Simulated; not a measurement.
Spin states of [NiO]+, started linear. Each multiplicity (2, 4, 6) was relaxed separately from this start (or a copy with other small noise):

```xyz
2

Ni     0.0206     0.0048    -0.8475
O     -0.0206    -0.0048     0.8475
```

Charge 1. Energies are electronic, without zero-point terms. Only these multiplicities were tried. The multiplicity alone is fixed; the spatial state is the one that the search reached.

Results with B3LYP (VWN5)/def2-TZVP (unrestricted):

```tsv
state	ΔE (kcal/mol)	<S²>	point group	bonding	Hessian
doublet	9.6	1.76	C∞v	same bonds	minimum
quartet	0.0	3.76	C∞v	same bonds	minimum
sextet	65.9	8.76	C∞v	same bonds	minimum
```

- doublet: Bond lengths (Å): Ni1–O2 1.684.
- quartet: Bonds (Å): Ni1–O2 1.639.
- sextet: Distances (Å): Ni1–O2 2.247.

doublet: <S²> is 1.76 against 0.75 for a pure state, so the energy is that of a mixture of spin states.
